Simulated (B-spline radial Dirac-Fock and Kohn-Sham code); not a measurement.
Subshell cross sections of Fm⁴⁺, photon energy 7330 eV

System: the Fm⁴⁺ ion in the configuration [Rn] 5f10.

The run's input, task.json:

```json
{"items": [{
  "Z": 100,
  "q": 4,
  "cfg": [[1, 0, 2], [2, 0, 2], [2, 1, 6], [3, 0, 2], [3, 1, 6], [3, 2, 10], [4, 0, 2], [4, 1, 6], [4, 2, 10], [4, 3, 14], [5, 0, 2], [5, 1, 6], [5, 2, 10], [5, 3, 10], [6, 0, 2], [6, 1, 6]],
  "A": 257,
  "rrms": 5.8852,
  "do": ["binding", "quiet", "photo"],
  "hv": [60, 100, 116.0, 163.0, 1253.6, 1486.9, 2000, 2190.0, 2984.4, 7330.0, 13000.0, 17479.3, 32100.0, 34500.0, 111000.0, 200000]
}]}
```

Launch: `python xray_run.py task.json out`

Level of theory: independent-particle photoionisation in a Dirac-Hartree-Slater potential with a Latter tail, all multipoles, thresholds from Dirac-Fock ΔSCF; a B-spline atomic structure program. The asymmetry parameter β is from the dipole term alone. Kinetic energies are from the vacuum level. Open shells are spread statistically over j, without multiplet splitting.

The last column is dσ/dΩ = σ/(4π) · [1 + β P₂(cos θ)] at θ = 90° from the polarisation vector of linearly polarised light.

```tsv
subshell	electrons	binding (eV)	kinetic (eV)	σ (kb)	β	dσ/dΩ (kb/sr)
3s	2	7272.4	57.55	8.42	1.53	0.156
3p1/2	2	6842.7	487.3	12.4	0.93	0.530
3p3/2	4	5472.8	1857.2	33.7	1.29	0.951
3d3/2	4	4812.1	2517.9	42.1	1.09	1.52
3d5/2	6	4551.8	2778.2	?	?	?
4s	2	2016.1	5313.9	3.18	1.67	0.0415
4p1/2	2	1816.7	5513.3	4.22	1.67	0.0552
4p3/2	4	1441.7	5888.3	9.35	1.67	0.122
4d3/2	4	1128.8	6201.2	8.45	1.42	0.196
4d5/2	6	1062.2	6267.8	11.0	1.35	0.285
4f5/2	6	648.6	6681.4	2.85	0.99	0.114
4f7/2	8	630.7	6699.3	3.44	0.95	0.144
5s	2	514.0	6816.0	0.951	1.70	0.0114
5p1/2	2	430.1	6899.9	1.17	1.71	0.0133
5p3/2	4	334.4	6995.6	2.42	1.72	0.0272
5d3/2	4	209.4	7120.6	1.80	1.46	0.0391
5d5/2	6	194.9	7135.1	2.31	1.36	0.0592
5f5/2	4.29	58.48	7271.5	0.283	0.99	0.0114
5f7/2	5.71	56.24	7273.8	0.334	0.94	0.0141
6s	2	115.4	7214.6	0.209	1.70	0.00246
6p1/2	2	86.91	7243.1	0.223	1.73	0.00242
6p3/2	4	69.23	7260.8	0.420	1.73	0.00457
```

**Question.** What are σ and β for 3d5/2?

**Answer.** σ = 54.6 kb, the largest of all subshells and 27 % of the total, and β = 1.20, which gives dσ/dΩ = 1.75 kb/sr.

Values without a named source are computed, but for edge energies of neutral atoms, which are taken from tables.
